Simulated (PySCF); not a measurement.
## Fine-structure interval of Ra(69+) by level of theory

Ra(69+) [Ar] 3d1 [3d3/2^1, M_J = 3/2] → Ra(69+) [Ar] 3d1 [3d5/2^1, M_J = 5/2], as a difference of total energies. Calculation: PySCF 2.14, in an even-tempered Gaussian basis (15 s from 25 bohr⁻², ratio 2.8; 13 p from 32 bohr⁻², ratio 2.8; 8 d from 32 bohr⁻², ratio 2.8; 3 f from 98 bohr⁻², ratio 3); the two-component X2C-1e Hamiltonian. Correlated levels: [Ne] frozen; the 76 highest virtual spinors dropped. "Screened" scales the spin-orbit matrix elements by Boettger's factors to mimic the two-electron term; Breit and QED terms are absent.

```tsv
method	fine-structure interval (cm⁻¹)
GHF (screened spin-orbit)	1407800
GMP2 (screened spin-orbit)	1409000
GHF (bare spin-orbit)	1591000
```
